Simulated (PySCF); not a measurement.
C2H7NOSi.
Numbering: `[CH2:1]=[N:2][SiH2:3][O:4][CH3:5]` (hydrogens: H6, H7 on C1; H8, H9 on Si3; H10, H11, H12 on C5)

The same species was optimised twice, with GFN2-xTB and with PBE0-D3(BJ)/def2-SVP (PySCF), and the same property calculations (PySCF, gas phase) were run on both structures.

| coordinate | GFN2-xTB | PBE0-D3(BJ)/def2-SVP | change |
| --- | --- | --- | --- |
| Si3–H8 (Å) | 1.456 | 1.493 | +0.037 |
| Si3–O4 (Å) | 1.619 | 1.654 | +0.035 |
| Si3–H9 (Å) | 1.464 | 1.494 | +0.030 |
| N2–Si3 (Å) | 1.730 | 1.753 | +0.023 |
| C1–H7 (Å) | 1.089 | 1.107 | +0.018 |
| C1–H6 (Å) | 1.095 | 1.113 | +0.018 |
| C1=N2 (Å) | 1.245 | 1.261 | +0.016 |
| C5–H12 (Å) | 1.093 | 1.105 | +0.012 |
| C5–H11 (Å) | 1.092 | 1.104 | +0.012 |
| C5–H10 (Å) | 1.091 | 1.100 | +0.009 |
| O4–C5 (Å) | 1.395 | 1.403 | +0.008 |
| C1–N2–Si3 (°) | 135.4 | 125.4 | -10.0 |
| O4–Si3–H8 (°) | 98.1 | 106.1 | +8.0 |
| N2–Si3–H8 (°) | 119.9 | 113.0 | -6.9 |
| N2–Si3–H9 (°) | 101.0 | 106.4 | +5.4 |
| Si3–O4–C5 (°) | 129.4 | 124.2 | -5.2 |
| H8–Si3–H9 (°) | 115.4 | 111.4 | -4.0 |
| O4–Si3–H9 (°) | 114.0 | 111.3 | -2.7 |
| O4–C5–H12 (°) | 110.4 | 111.6 | +1.2 |
| C1–N2–Si3–O4 (°) | 125 | 126 | +1 |
| N2–Si3–O4–C5 (°) | 55 | 58 | +3 |

Rotational constants: A = 8684, B = 2362, C = 2004 MHz (GFN2-xTB) against A = 8899, B = 2333, C = 2014 MHz (PBE0-D3(BJ)/def2-SVP). Point groups within 0.08 Å: C1 and C1.

On the GFN2-xTB structure: lowest singlet, TDDFT (eV) 3.99 [CAM-B3LYP/def2-SVPD]; lowest triplet, Tamm–Dancoff (eV) 3.39 [CAM-B3LYP/def2-SVPD]; isotropic polarisability (au) 62.0 [CAM-B3LYP/def2-SVPD]; HOMO (eV) -8.45 [CAM-B3LYP/def2-SVPD]; LUMO (eV) 0.21 [CAM-B3LYP/def2-SVPD]; dipole (D) 1.25 [CAM-B3LYP/def2-SVPD]; HOMO (eV) -7.00 [PBE0/pcSseg-1]; LUMO (eV) -0.87 [PBE0/pcSseg-1]; dipole (D) 1.26 [PBE0/pcSseg-1]; GIAO shielding of C1 (ppm) 17.2 [PBE0/pcSseg-1]; GIAO shielding of N2 (ppm) -161.8 [PBE0/pcSseg-1]; GIAO shielding of Si3 (ppm) 385.9 [PBE0/pcSseg-1]; GIAO shielding of O4 (ppm) 321.7 [PBE0/pcSseg-1]; GIAO shielding of C5 (ppm) 134.0 [PBE0/pcSseg-1].

**Question.** What do these properties become on the PBE0-D3(BJ)/def2-SVP structure?

**Answer.** 
```
                                    property                level  on GFN2-xTB  on PBE0-D3(BJ)/def2-SVP  change
                  lowest singlet, TDDFT (eV)  CAM-B3LYP/def2-SVPD         3.99                     4.06   +0.07
           lowest triplet, Tamm–Dancoff (eV)  CAM-B3LYP/def2-SVPD         3.39                     3.45   +0.06
               isotropic polarisability (au)  CAM-B3LYP/def2-SVPD         62.0                     62.9    +0.9
                                   HOMO (eV)  CAM-B3LYP/def2-SVPD        -8.45                    -8.62   -0.17
                                   LUMO (eV)  CAM-B3LYP/def2-SVPD         0.21                     0.11   -0.10
                                  dipole (D)  CAM-B3LYP/def2-SVPD         1.25                     1.12   -0.13
energy, GFN2-xTB geometry as zero (kcal/mol)  CAM-B3LYP/def2-SVPD          0.0                     -3.2    -3.2
                                   HOMO (eV)        PBE0/pcSseg-1        -7.00                    -7.16   -0.16
                                   LUMO (eV)        PBE0/pcSseg-1        -0.87                    -0.98   -0.11
                                  dipole (D)        PBE0/pcSseg-1         1.26                     1.07   -0.19
energy, GFN2-xTB geometry as zero (kcal/mol)        PBE0/pcSseg-1          0.0                     -2.8    -2.8
                  GIAO shielding of C1 (ppm)        PBE0/pcSseg-1         17.2                     10.0    -7.2
                  GIAO shielding of N2 (ppm)        PBE0/pcSseg-1       -161.8                   -162.6    -0.8
                 GIAO shielding of Si3 (ppm)        PBE0/pcSseg-1        385.9                    371.0   -14.9
                  GIAO shielding of O4 (ppm)        PBE0/pcSseg-1        321.7                    316.6    -5.1
                  GIAO shielding of C5 (ppm)        PBE0/pcSseg-1        134.0                    131.1    -2.9
```

The heavy atoms differ by 0.070 Å rms after alignment. Among all bonds Si3–H8 changes most (+0.037 Å). Changes are differences of the printed values. Neither structure is proved a minimum here.

Shape of the structure used: `[CH2:1]=[N:2][SiH2:3][O:4][CH3:5]`: C1–N2–Si3–O4 126°, N2–Si3–O4–C5 58°.

Wall time of the runs with 12 atoms in the input: PBE0/pcSseg-1 NMR shielding (2 runs), 10 to 24 s each; PBE0-D3(BJ)/def2-SVP geometry optimisation, 34 s; TDDFT CAM-B3LYP/def2-SVPD (2 runs), 33 to 91 s each. They ran on one thread of Arm Neoverse N1 (where recorded). The times give a sense of scale, and aren't a controlled comparison. Some hosts were shared, so the times are rough.
